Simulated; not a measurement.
A nucleus of charge 112.3 with 112 electrons, configuration [Rn] 5f14 6d10 7s2. All-electron calculation, Dirac Kohn-Sham, BLYP, spin-unpolarised, spherical densities, finite nucleus; Fermi nuclear charge, rms radius 6.07 fm (estimated from 0.836 A^(1/3) + 0.57 fm). Program: a radial shooting solver on a logarithmic mesh with Libxc functionals.

Normalised radial functions P(r) = r R(r) (large component), r in bohr:

r	7s1/2
0.002458	0.0690
0.00391	0.0667
0.006219	0.0470
0.00997	0.0013
0.01586	-0.0617
0.02522	-0.0976
0.04011	-0.0311
0.06379	0.1124
0.1014	0.0717
0.1613	-0.1707
0.2587	0.0302
0.4114	0.2179
0.6543	-0.3104
1.041	-0.0827
1.655	0.6556
2.632	0.6455
4.186	0.2413
6.711	0.0307

7s1/2: eigenvalue -12.001 eV, 6 radial nodes at r = 0.0101, 0.0445, 0.116, 0.250, 0.508, 1.09 bohr, <r> = 2.41 bohr, 90 % of the charge inside 3.54 bohr.

Time and hardware: the calculation behind this took 0.21 s on one thread (processor not recorded).
